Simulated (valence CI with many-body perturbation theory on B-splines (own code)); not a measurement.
Energy levels of Mt LXXVII

Calculated by configuration interaction combined with many-body perturbation theory (CI+MBPT): five valence electrons over a frozen Dirac-Fock core [Ar] 3d10, radial functions for each j: 11 s, 11 p, 10 d, 8 f, 5 g, 2 h, with the one-electron correlation potential Σ1, the two-electron term Σ2, the three-electron term Σ3, Breit, model QED; selected CI, second order for the rest, scaled by the run's own slope (own B-spline code, finite nucleus).

No measured spectrum was set against this ion. As an estimate, large intervals hold to a few tenths of a per cent, small ones and those within an open d or f shell to about a per cent. Among the levels kept, up to 2200 cm⁻¹ of a level comes from second order outside the variational space, and about a tenth of that is noise between levels of different J, which matters for small intervals.

Levels 1 to 45 of 193, with energies above the lowest level, (4s^2 4p1/2^2 4p3/2) J=3/2. "Leading %" is the weight of the configuration and term that name the level; weights of strongly mixed levels are sums over their largest components and can fall short, so below about 35 % the name and the second component can differ from the true leading terms, or belong to a minority configuration. In the jj column 3d3/2^4 stands for four electrons in 3d with j = 3/2. Lifetimes count E1, E2, E3, M1 and M2 decay at the calculated energies, and are blank where another channel may lead or the interval is too uncertain; long ones can be off by a factor of two.

```tsv
No.	Configuration	Term	J	E (eV)	Leading %	Lifetime	g	Leading jj
1	4s2 4p3	2P°	3/2	0.0	49		1.326	4s^2 4p1/2^2 4p3/2 (100 %)
2	4s2 4p2 4d	2D	3/2	286.6	43	13.8 ps	0.782	4s^2 4p1/2^2 4d3/2 (100 %)
3	4s2 4p2 4d	2D	5/2	448.7	36	547 fs	1.190	4s^2 4p1/2^2 4d5/2 (100 %)
4	4s2 4p2 4f	2F°	5/2	754.6	41	709 fs	0.847	4s^2 4p1/2^2 4f5/2 (99 %)
5	4s2 4p3	4S°	3/2	796.6	55	224 ps	1.455	4s^2 4p1/2 4p3/2^2 (100 %)
6	4s2 4p3	2D°	5/2	805.7	99	26.6 ps	1.182	4s^2 4p1/2 4p3/2^2 (99 %)
7	4s2 4p2 4f	2F°	7/2	806.9	38	1.47 ps	1.132	4s^2 4p1/2^2 4f7/2 (100 %)
8	4s2 4p3	2P°	1/2	817.2	100	328 ps	0.645	4s^2 4p1/2 4p3/2^2 (100 %)
9	4s 4p4	4P	5/2	1001.0	66	252 fs	1.454	4s 4p1/2^2 4p3/2^2 (97 %)
10	4s 4p4	2S	1/2	1027.5	62	101 fs	2.001	4s 4p1/2^2 4p3/2^2 (94 %)
11	4s 4p4	2P	3/2	1029.0	47	54.7 fs	1.177	4s 4p1/2^2 4p3/2^2 (89 %)
12	4s2 4p2 4d	4F	5/2	1080.8	46	18.1 ps	0.958	4s^2 4p1/2 4p3/2 4d3/2 (99 %)
13	4s2 4p2 4d	4F	3/2	1082.7	40	575 fs	0.885	4s^2 4p1/2 4p3/2 4d3/2 (98 %)
14	4s2 4p2 4d	4D	1/2	1082.7	80	18.7 ps	0.190	4s^2 4p1/2 4p3/2 4d3/2 (99 %)
15	4s2 4p2 4d	2G	7/2	1090.2	57	63.7 ps	1.005	4s^2 4p1/2 4p3/2 4d3/2 (99 %)
16	4s2 4p2 4d	2D	5/2	1116.2	38	29.3 fs	1.135	4s^2 4p1/2 4p3/2 4d3/2 (98 %)
17	4s2 4p2 4d	2D	3/2	1120.6	36	19.6 fs	1.183	4s^2 4p1/2 4p3/2 4d3/2 (91 %)
18	4s2 4p2 4d	2P	1/2	1121.8	39	25.1 fs	1.668	4s^2 4p1/2 4p3/2 4d3/2 (95 %)
19	4s2 4p2 4d	4D	7/2	1229.2	49	154 ps	1.303	4s^2 4p1/2 4p3/2 4d5/2 (100 %)
20	4s2 4p2 4d	2G	9/2	1239.2	65	854 ps	1.174	4s^2 4p1/2 4p3/2 4d5/2 (100 %)
21	4s2 4p2 4d	2P	3/2	1241.9	48	729 fs	1.317	4s^2 4p1/2 4p3/2 4d5/2 (99 %)
22	4s2 4p2 4d	2F	5/2	1245.2	39	769 fs	1.101	4s^2 4p1/2 4p3/2 4d5/2 (99 %)
23	4s2 4p2 4d	4P	5/2	1260.2	42	260 fs	1.295	4s^2 4p1/2 4p3/2 4d5/2 (98 %)
24	4s2 4p2 4d	2F	7/2	1263.7	68	310 fs	1.134	4s^2 4p1/2 4p3/2 4d5/2 (99 %)
25	4s2 4p2 4d	2D	3/2	1268.2	60	460 fs	0.936	4s^2 4p1/2 4p3/2 4d5/2 (99 %)
26	4s2 4p2 4d	2P	1/2	1270.0	55	381 fs	1.217	4s^2 4p1/2 4p3/2 4d5/2 (99 %)
27	4s 4p3 4d	4D°	5/2	1284.4	29	4.53 ps	1.234	4s 4p1/2^2 4p3/2 4d3/2 (98 %)
28	4s 4p3 4d	4D°	3/2	1285.2	30	1.14 ps	1.236	4s 4p1/2^2 4p3/2 4d3/2 (98 %)
29	4s 4p3 4d	4P°	1/2	1286.0	48	6.59 ps	2.265	4s 4p1/2^2 4p3/2 4d3/2 (99 %)
30	4s 4p3 4d	2F°	7/2	1294.0	27	4.61 ps	1.209	4s 4p1/2^2 4p3/2 4d3/2 (98 %)
31	4s 4p3 4d	2D°	3/2	1309.7	34	99.3 fs	1.005	4s 4p1/2^2 4p3/2 4d3/2 (93 %)
32	4s 4p3 4d	2F°	5/2	1317.1	36	50.3 fs	0.925	4s 4p1/2^2 4p3/2 4d3/2 (96 %)
33	4s 4p3 4d	4D°	1/2	1318.6	44	61.7 fs	0.540	4s 4p1/2^2 4p3/2 4d3/2 (95 %)
34	4s2 4p 4d2	4G°	5/2	1374.3	48	72.5 fs	0.758	4s^2 4p1/2 4d3/2^2 (95 %)
35	4s2 4p 4d2	2P°	1/2	1406.7	47	30.1 fs	0.641	4s^2 4p1/2 4d3/2^2 (95 %)
36	4s2 4p 4d2	2D°	3/2	1414.4	40	16.1 fs	0.805	4s^2 4p1/2 4d3/2^2 (93 %)
37	4s 4p3 4d	4F°	9/2	1430.2	51	12.1 ps	1.326	4s 4p1/2^2 4p3/2 4d5/2 (99 %)
38	4s 4p3 4d	2D°	5/2	1447.0	29	247 fs	1.360	4s 4p1/2^2 4p3/2 4d5/2 (98 %)
39	4s 4p3 4d	4D°	7/2	1455.0	31	350 fs	1.256	4s 4p1/2^2 4p3/2 4d5/2 (96 %)
40	4s 4p3 4d	2D°	3/2	1457.8	37	268 fs	1.110	4s 4p1/2^2 4p3/2 4d5/2 (96 %)
41	4s 4p3 4d	4D°	7/2	1465.7	33	72.8 fs	1.208	4s 4p1/2^2 4p3/2 4d5/2 (93 %)
42	4s 4p3 4d	2P°	1/2	1475.8	50	437 fs	0.730	4s 4p1/2^2 4p3/2 4d5/2 (98 %)
43	4s 4p3 4d	2P°	3/2	1479.3	32	74.2 fs	1.326	4s 4p1/2^2 4p3/2 4d5/2 (93 %)
44	4s 4p3 4d	2D°	5/2	1483.5	35	74.9 fs	1.105	4s 4p1/2^2 4p3/2 4d5/2 (93 %)
45	4s2 4p 4d2	4G°	7/2	1525.5	43	958 fs	1.001	4s^2 4p1/2 4d3/2 4d5/2 (84 %)
```

The ionisation energy to 4s2 4p2 3P_0 of the next ion comes out as 6128.7 eV (NIST: 6130 ± 110 eV (theoretical)). All 193 levels together are meant to be complete up to 2123.7 eV.

The calculation behind this took 8.8 min of wall time on one thread of Arm Neoverse N1. The host was shared with other jobs, which can slow a run.
